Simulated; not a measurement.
Single points on RhCp(isoprene) (C₁₀H₁₃Rh).

```yaml
crystal:
  periodic: [false, false, false]
  atoms:
    - {symbol: Rh, position_ang: [0.070908, 0.380085, 0.202702]}
    - {symbol: C, position_ang: [-0.700873, -0.607722, 2.079995]}
    - {symbol: C, position_ang: [-1.069338, 0.791868, 2.066723]}
    - {symbol: C, position_ang: [0.129492, 1.569699, 2.082861]}
    - {symbol: C, position_ang: [1.246202, 0.648260, 2.079519]}
    - {symbol: C, position_ang: [0.727724, -0.690195, 2.115261]}
    - {symbol: H, position_ang: [-1.400104, -1.452639, 2.095301]}
    - {symbol: H, position_ang: [-2.093033, 1.185003, 2.060290]}
    - {symbol: H, position_ang: [0.193501, 2.663882, 2.097003]}
    - {symbol: H, position_ang: [2.306392, 0.929217, 2.101172]}
    - {symbol: H, position_ang: [1.322403, -1.610926, 2.145952]}
    - {symbol: C, position_ang: [-1.360879, 0.308585, -1.373573]}
    - {symbol: C, position_ang: [-0.266930, -0.596485, -1.644486]}
    - {symbol: C, position_ang: [-0.436332, -2.081651, -1.818866]}
    - {symbol: C, position_ang: [1.039806, 0.022617, -1.632483]}
    - {symbol: C, position_ang: [1.091822, 1.432651, -1.346467]}
    - {symbol: H, position_ang: [-2.340620, -0.147507, -1.150988]}
    - {symbol: H, position_ang: [0.459826, -2.640094, -1.480794]}
    - {symbol: H, position_ang: [-1.315059, -2.451213, -1.253965]}
    - {symbol: H, position_ang: [-0.605794, -2.328368, -2.890127]}
    - {symbol: H, position_ang: [1.942509, -0.608776, -1.692896]}
    - {symbol: H, position_ang: [2.075791, 1.864447, -1.099682]}
    - {symbol: H, position_ang: [-1.428091, 1.283925, -1.885480]}
    - {symbol: H, position_ang: [0.410676, 2.135358, -1.856948]}
basis:
  gaussian: {orbitals: def2-TZVP, fitting: {mean_field: def2-universal-jkfit}, initial_orbitals: start.molden}
hamiltonian: {xc: {name: r2SCANh}, dispersion: d4}
scf: {omitted_lower_state_checks: [starts]}
output: {orbitals: {seedname: orbitals}}
```

The file start.molden holds the orbitals of an earlier run on this structure, at another level or in another basis.

```sh
$ dft run in.yaml --threads 2 --pin off --events-out ev --progress --plain --max-ram 22528MiB --backend cuda --devices 0, --max-vram 18GiB
```

Shortened log:

```
Functional definition: r2SCANh
1239 factors; integrals over basis functions are off by at most 1.1e0 eV
mean field evaluation 1: about -13589.2243 eV, gradient 6.3e0 eV
mean field evaluation 2: about -13589.2839 eV, gradient 6.4e-2 eV
mean field evaluation 4: about -13589.2920 eV, gradient 1.5e-4 eV
mean field -13589.29203318 eV, -499.3972710662 hartree, gradient 1.1e-5 eV, S^2 0.000000; 0 other end points of the search recorded, 0 dependent functions left out
reference -13589.29205023 eV, -499.3972716928 hartree; 45, 45 occupied and 383, 383 virtual orbitals, 1239 factors
Total energy: -13589.53251906 eV, -499.4061087595 hartree
Checks for a lower state left out: starts
```

Run time 2.7 s (2 threads of AMD EPYC 7R13 on a shared host and a share (18 GiB) of an NVIDIA H100 80GB HBM3), peak host memory 0.9 GiB.

The first input with `gaussian: {orbitals: def2-SVP, initial_orbitals: start.molden}`, `hamiltonian: {xc: {text: "exchange = 0.90*pbe_x + 0.10*exact_x\ncorrelation = pbe_c"}}` (abridged; 1.8 s):

```
Functional definition: unnamed
mean field -13570.01006974 eV, -498.6886719798 hartree, gradient 8.7e-6 eV, S^2 0.000000
Total energy: -13570.01012689 eV, -498.6886740800 hartree
Checks for a lower state left out: starts
```

The first input with `gaussian: {orbitals: def2-TZVP, initial_orbitals: start.molden}`, `hamiltonian: {xc: pbe}`, `correlation: {method: rpa}` and without the key `output` (abridged; 4.4 s):

```
Functional definition: PBE
mean field -13582.14340936 eV, -499.1345639867 hartree, gradient 1.3e-6 eV, S^2 0.000000
10 core orbitals not correlated: weight in the atoms' cores, before any rotation towards them, 1.000 or more for the frozen orbitals, at most 0.000 for the correlated occupied ones
Total energy: -13586.15589687 eV, -499.2820201827 hartree
Checks for a lower state left out: starts
```

First input, but with `gaussian: {orbitals: def2-SVP, initial_orbitals: start.molden}`, `correlation: {method: ccsd_t}` and without the key `hamiltonian` (abridged; 6 s):

```
Functional definition: HF
mean field -13485.90989146 eV, -495.5980474330 hartree, gradient 3.0e-6 eV, S^2 0.000000
10 core orbitals not correlated: weight in the atoms' cores, before any rotation towards them, 1.000 or more for the frozen orbitals, at most 0.000 for the correlated occupied ones
second order -51.06482130 eV of doubles, -0.00000000 eV of singles
cycle   1  -48.48287198 eV  change     2.6e0 eV  update   2.7e-1
cycle   2  -50.54531049 eV  change    -2.1e0 eV  update   1.2e-1
cycle   3  -51.01533218 eV  change   -4.7e-1 eV  update   4.7e-2
cycle   4  -51.04225617 eV  change   -2.7e-2 eV  update   2.0e-2
cycle   5  -51.02549387 eV  change    1.7e-2 eV  update   9.6e-3
cycle   6  -51.02841533 eV  change   -2.9e-3 eV  update   4.7e-3
cycle   7  -51.02450513 eV  change    3.9e-3 eV  update   1.6e-3
cycle   8  -51.02375370 eV  change    7.5e-4 eV  update   7.2e-4
cycle   9  -51.02453026 eV  change   -7.8e-4 eV  update   3.5e-4
cycle  10  -51.02461336 eV  change   -8.3e-5 eV  update   1.8e-4
cycle  11  -51.02438965 eV  change    2.2e-4 eV  update   8.5e-5
cycle  12  -51.02457431 eV  change   -1.8e-4 eV  update   4.1e-5
cycle  13  -51.02449507 eV  change    7.9e-5 eV  update   2.0e-5
perturbative correction -2.47683702 eV, -0.0910220817 hartree
Total energy: -13539.41122355 eV, -497.5641851228 hartree
Checks for a lower state left out: starts
```

The first input with `gaussian: {orbitals: def2-SVP, initial_orbitals: start.molden}`, `hamiltonian: {xc: {text: "exchange = 0.50*pbe_x + 0.50*exact_x\ncorrelation = pbe_c"}}` (abridged; 2.7 s):

```
Functional definition: unnamed
mean field -13570.61036080 eV, -498.7107322694 hartree, gradient 1.2e-5 eV, S^2 0.000000
Total energy: -13570.61039256 eV, -498.7107334366 hartree
Checks for a lower state left out: starts
```

The first input with `gaussian: {orbitals: def2-SVP, initial_orbitals: start.molden}`, `hamiltonian: {xc: pbe, dispersion: d4}` (abridged; 1.6 s):

```
Functional definition: PBE
mean field -13570.00713540 eV, -498.6885641446 hartree, gradient 2.0e-5 eV, S^2 0.000000
Total energy: -13570.84125539 eV, -498.7192174891 hartree
Checks for a lower state left out: starts
```

The first input with `gaussian: {orbitals: def2-SVP, initial_orbitals: start.molden}`, `hamiltonian: {xc: {text: "exchange = 0.85*pbe_x + 0.15*exact_x\ncorrelation = pbe_c"}}` (abridged; 1.9 s):

```
Functional definition: unnamed
mean field -13570.03443076 eV, -498.6895672309 hartree, gradient 9.3e-6 eV, S^2 0.000000
Total energy: -13570.03448463 eV, -498.6895692102 hartree
Checks for a lower state left out: starts
```

Geometry: PBE-D4/def2-SVP.

In the def2 sets Rh takes a core potential; there is no spin–orbit coupling. Correlated methods freeze 10 core orbitals; core or outer-core shells of Rh are correlated, in sets that lack core-valence functions. Single mean-field runs in def2-TZVP are fitted with def2-universal-jkfit.
